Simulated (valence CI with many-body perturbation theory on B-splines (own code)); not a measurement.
# Db23+: calculated level list

Calculated by valence CI with perturbative core correlation (CI+MBPT): four valence electrons over a frozen Dirac-Fock core [Xe] 4f14 5d10, radial functions for each j: 7 s, 7 p, 7 d, 7 f, 4 g, 2 h, with the one-electron correlation potential Σ1 (screened to all orders), the two-electron term Σ2, the three-electron term Σ3, Breit, model QED; selected single and double excitations, second order for the rest, scaled by the run's own slope (own B-spline code, finite nucleus).

No measured levels were compared; by estimate terms of the open shell hold to a few per cent of their energy, and close levels can change places; configurations with another count of f electrons can be misplaced by thousands of cm⁻¹. The start configuration was taken from a lighter ion of the sequence.

Levels 1 to 45 of 200, with energies above the lowest level, (5f5/2^2 6s^2) J=4. "Leading %" is the weight of the configuration and term that name the level; weights of strongly mixed levels are sums over their largest components and can fall short. In the jj column 3d3/2^4 stands for four electrons in 3d with j = 3/2. Lifetimes count E1, E2, E3, M1 and M2 decay at the calculated energies, and are blank where another channel may lead or the interval is too uncertain; long ones can be off by a factor of two.

```
No.  Configuration  Term  J  E (eV)  Leading %                Leading jj  Lifetime
  1        5f2 6s2    3H  4   0.000         81       5f5/2^2 6s^2 (98 %)          
  2        5f2 6s2    3F  2   1.557         73       5f5/2^2 6s^2 (94 %)     708 s
  3        5f2 6s2    3H  5   4.789         99   5f5/2 5f7/2 6s^2 (99 %)    797 μs
  4        5f2 6s2    1G  4   5.709         44   5f5/2 5f7/2 6s^2 (98 %)   2.28 ms
  5        5f2 6s2    3F  3   5.724         99   5f5/2 5f7/2 6s^2 (99 %)   1.31 ms
  6        5f2 6s2    3P  0   5.923         79       5f5/2^2 6s^2 (92 %)    1.08 s
  7        5f2 6s2    3H  6   7.598         57   5f5/2 5f7/2 6s^2 (78 %)   6.63 ms
  8         5f3 6s   5I°  4   7.790         74         5f5/2^3 6s (90 %)   44.7 μs
  9        5f2 6s2    3P  2   8.030         47   5f5/2 5f7/2 6s^2 (92 %)   1.18 ms
 10         5f3 6s   5I°  5   9.085         49         5f5/2^3 6s (84 %)   64.4 μs
 11        5f2 6s2    3P  1   9.144         99   5f5/2 5f7/2 6s^2 (99 %)   2.49 ms
 12         5f3 6s   5F°  1  10.825         52         5f5/2^3 6s (88 %)   3.11 μs
 13        5f2 6s2    3F  4  10.929         57       5f7/2^2 6s^2 (99 %)    573 μs
 14        5f2 6s2    1I  6  11.190         57       5f7/2^2 6s^2 (78 %)    664 μs
 15         5f3 6s   5F°  2  11.377         32         5f5/2^3 6s (87 %)   4.00 μs
 16         5f3 6s   5G°  2  12.423         62         5f5/2^3 6s (84 %)    171 μs
 17         5f3 6s   5I°  6  12.523         80   5f5/2^2 5f7/2 6s (90 %)    120 μs
 18         5f3 6s   5I°  5  13.089         44   5f5/2^2 5f7/2 6s (81 %)   23.6 μs
 19         5f3 6s   5G°  3  13.156         34         5f5/2^3 6s (76 %)   10.1 μs
 20        5f2 6s2    3P  2  13.445         50       5f7/2^2 6s^2 (96 %)    534 μs
 21         5f3 6s   3G°  4  14.240         32   5f5/2^2 5f7/2 6s (90 %)   8.38 μs
 22         5f3 6s   5F°  2  14.461         36   5f5/2^2 5f7/2 6s (93 %)   8.79 μs
 23         5f3 6s   5F°  3  14.589         50   5f5/2^2 5f7/2 6s (94 %)   10.0 μs
 24         5f3 6s   5I°  7  14.693         64   5f5/2^2 5f7/2 6s (68 %)    192 μs
 25         5f3 6s   3I°  5  14.866         43   5f5/2^2 5f7/2 6s (99 %)   10.9 μs
 26         5f3 6s   5F°  4  15.779         48   5f5/2^2 5f7/2 6s (82 %)   5.56 μs
 27         5f3 6s   3K°  6  15.820         56   5f5/2^2 5f7/2 6s (95 %)   18.8 μs
 28         5f3 6s   5F°  1  15.821         29   5f5/2^2 5f7/2 6s (89 %)   2.21 μs
 29         5f3 6s   3F°  2  16.016         27   5f5/2^2 5f7/2 6s (83 %)   2.17 μs
 30         5f3 6s   5G°  4  16.224         58   5f5/2^2 5f7/2 6s (88 %)   11.1 μs
 31         5f3 6s   3K°  8  16.248         41   5f5/2^2 5f7/2 6s (69 %)   20.6 ms
 32         5f3 6s   3G°  3  16.311         48   5f5/2^2 5f7/2 6s (86 %)   5.58 μs
 33         5f3 6s   5D°  0  16.816         68  5f5/2^2 5f7/2 6s (100 %)   44.2 μs
 34         5f3 6s   5G°  3  16.918         21   5f5/2^2 5f7/2 6s (85 %)   3.89 μs
 35         5f3 6s   5D°  2  17.349         45   5f5/2^2 5f7/2 6s (98 %)   3.46 μs
 36         5f3 6s   3L°  7  17.361         48   5f5/2^2 5f7/2 6s (92 %)   63.5 μs
 37         5f3 6s   5G°  5  17.429         31   5f5/2^2 5f7/2 6s (70 %)   2.09 μs
 38         5f3 6s   3H°  6  17.501         39   5f5/2^2 5f7/2 6s (80 %)   2.08 μs
 39         5f3 6s   5D°  1  17.533         43   5f5/2^2 5f7/2 6s (97 %)   3.08 μs
 40         5f3 6s   3G°  3  18.165         51   5f5/2^2 5f7/2 6s (95 %)   3.25 μs
 41         5f3 6s   3I°  5  18.509         44   5f5/2^2 5f7/2 6s (79 %)   2.17 μs
 42         5f3 6s   3K°  7  18.579         30   5f5/2 5f7/2^2 6s (62 %)   8.50 μs
 43        5f2 6s2    1S  0  18.600         79       5f7/2^2 6s^2 (92 %)    202 μs
 44         5f3 6s   3D°  1  18.632         58   5f5/2^2 5f7/2 6s (85 %)    585 ns
 45         5f3 6s   3D°  2  18.729         32   5f5/2^2 5f7/2 6s (68 %)   4.58 μs
```

Where two levels of one J and parity lie close, their mixing, g and order are uncertain.

The ionisation energy to 5f 6s2 2F°_5/2 of the next ion comes out as 545.25 eV. All 200 levels together are meant to be complete up to 42.627 eV.

Timing: the run behind this took 5.2 min of wall time on one thread of Intel Xeon at 2.3 GHz. The host was shared, so the time is rough.
